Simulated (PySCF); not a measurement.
Tc(vinyl)(CO)5, C7H3O5Tc (singlet state).
Bonds: Tc1–C2, Tc1–C7, Tc1–C9, Tc1–C11, Tc1–C13, Tc1–C15, C2–C3, C7–O8, C9–O10, C11–O12, C13–O14, C15–O16. Hydrogens: H4 on C2; H5, H6 on C3.

Method: PBE0-D3(BJ)/def2-SVP geometry optimisation, gas phase, def2 core potentials past Kr (PySCF); density fitting, grid level 1; the optimiser is geomeTRIC in internal coordinates, started from a GFN2-xTB structure with every atom displaced at random (about 0.03 Å).

Step 1: E = -19711.3531 eV
```
atom  x, y, z in Å  |  force x, y, z in eV/Å
Tc1    -0.1189    0.1183   -0.7614   -0.858   0.482   0.202
C2     -0.1348    0.1297    1.4386    0.258  -0.124   0.135
C3      0.5678   -0.6125    2.3054    0.145  -0.092   0.147
H4     -0.7813    0.8733    1.9238   -0.119   0.039  -0.036
H5      1.2949   -1.3951    2.0448   -0.115   0.064  -0.250
H6      0.4756   -0.4723    3.3923   -0.107   0.084  -0.058
C7     -0.1309    0.1540   -2.7275   -0.007   0.037  -0.233
O8     -0.1345    0.1876   -3.8731    0.003  -0.029   0.204
C9      1.8438    0.1530   -0.6088    0.328  -0.095   0.097
O10     2.9747    0.1529   -0.4523   -0.290   0.042  -0.063
C11    -2.1330    0.0910   -0.5360    1.569  -0.089  -0.314
O12    -3.2406    0.0768   -0.3231   -1.100   0.007   0.188
C13    -0.1660    2.1192   -0.5142    0.339  -0.801  -0.062
O14    -0.1423    3.2217   -0.2464   -0.132   0.334  -0.022
C15    -0.1055   -1.8627   -0.5977    0.093   1.931  -0.149
O16    -0.1031   -2.9688   -0.3980   -0.007  -1.790   0.214
```

Step 2: E = -19711.3716 eV
```
atom  x, y, z in Å  |  force x, y, z in eV/Å
Tc1    -0.1582    0.1583   -0.7181   -0.001  -0.182  -0.085
C2     -0.1367    0.1396    1.4739    0.010   0.065   0.339
C3      0.6207   -0.6741    2.2258   -0.180   0.159  -0.194
H4     -0.7782    0.8625    2.0109    0.114  -0.141  -0.090
H5      1.2727   -1.4083    1.7410    0.140  -0.111   0.272
H6      0.6273   -0.6570    3.3240   -0.034   0.027  -0.068
C7     -0.1433    0.1594   -2.6857    0.048  -0.077  -0.034
O8     -0.1334    0.1701   -3.8288    0.000  -0.005  -0.060
C9      1.8022    0.1960   -0.4679    0.467   0.050  -0.110
O10     2.9232    0.2108   -0.2601   -0.278  -0.005  -0.029
C11    -2.1376    0.0976   -0.5860    0.072   0.157   0.114
O12    -3.2637    0.0711   -0.4264   -0.127  -0.049  -0.047
C13    -0.1483    2.1258   -0.6051   -0.139  -0.002   0.256
O14    -0.1266    3.2503   -0.4344    0.017   0.238  -0.098
C15    -0.1294   -1.8104   -0.4626   -0.155  -0.212  -0.119
O16    -0.1252   -2.9255   -0.2343    0.049   0.087  -0.048
```

Problem. Estimate the geometry and energy of step 3. (The exact step hangs on the optimiser's Hessian estimate; all steps are aligned on step 2, rigid shifts and turns removed.)

Solution. E = -19711.4153 eV, largest force 0.241 eV/Å
```
atom  x, y, z in Å  |  force x, y, z in eV/Å
Tc1    -0.1482    0.1454   -0.7314    0.066  -0.197   0.002
C2     -0.1300    0.1363    1.4656   -0.004   0.062   0.233
C3      0.5968   -0.6431    2.2787   -0.075   0.043  -0.193
H4     -0.7800    0.8700    1.9716    0.042  -0.066  -0.060
H5      1.2779   -1.4081    1.8898    0.069  -0.052   0.088
H6      0.5457   -0.5613    3.3719   -0.025   0.020  -0.022
C7     -0.1439    0.1574   -2.7008   -0.033   0.019  -0.025
O8     -0.1397    0.1734   -3.8442    0.014  -0.021  -0.020
C9      1.8209    0.1839   -0.5386    0.224  -0.018  -0.013
O10     2.9458    0.1990   -0.3631   -0.089   0.005  -0.012
C11    -2.1239    0.0898   -0.5603   -0.059   0.103   0.058
O12    -3.2481    0.0634   -0.3828   -0.009  -0.031  -0.042
C13    -0.1418    2.1109   -0.5555   -0.090   0.139   0.107
O14    -0.1227    3.2322   -0.3584    0.002   0.056  -0.065
C15    -0.1240   -1.8305   -0.5342   -0.071  -0.161   0.007
O16    -0.1190   -2.9526   -0.3421    0.036   0.099  -0.044
```

The energy changes by -0.0437 eV. The first-order estimate −F·Δx gives -0.0736 eV and the mean of the old and new forces, exact on a quadratic surface, -0.0451 eV. The step makes an angle of 76° with the force vector and moves no atom by more than 0.149 Å.

What follows is the cost of the whole optimisation. On an Arm Neoverse V2 with one thread, on a shared host, this took 5.3 min and 1.4 GiB of memory at its peak.
